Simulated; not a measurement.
Q: Coulomb parameter of the 5f shell of neutral fermium in the model configuration [Rn] 5f10.5 7s2 7p1.5, as a second difference U = [E(n + 0.25) + E(n - 0.25) - 2 E(n)] / (0.25)^2 with all orbitals relaxed. "Bare": the charge of the atom changes with n. "Screened": the 7p shell takes up the change at fixed total charge, which measures U(5f,5f) + U(7p,7p) - 2 U(5f,7p). All-electron calculation, scalar-relativistic Kohn-Sham, PBE, spin-unpolarised, spherical densities, finite nucleus; Fermi nuclear charge, rms radius 5.89 fm (estimated from 0.836 A^(1/3) + 0.57 fm). Program: a radial shooting solver on a logarithmic mesh with Libxc functionals. Estimate both.

A: U(bare) = 12.593 eV, U(screened by 7p) = 6.850 eV, against the Slater integral F0(5f,5f) = 23.596 eV with frozen orbitals. The step up makes a negative ion, whose loosely bound charge lowers the bare value.

Run times: 5 timed runs behind this took 0.21 s of wall time each, on one thread (processor not recorded).
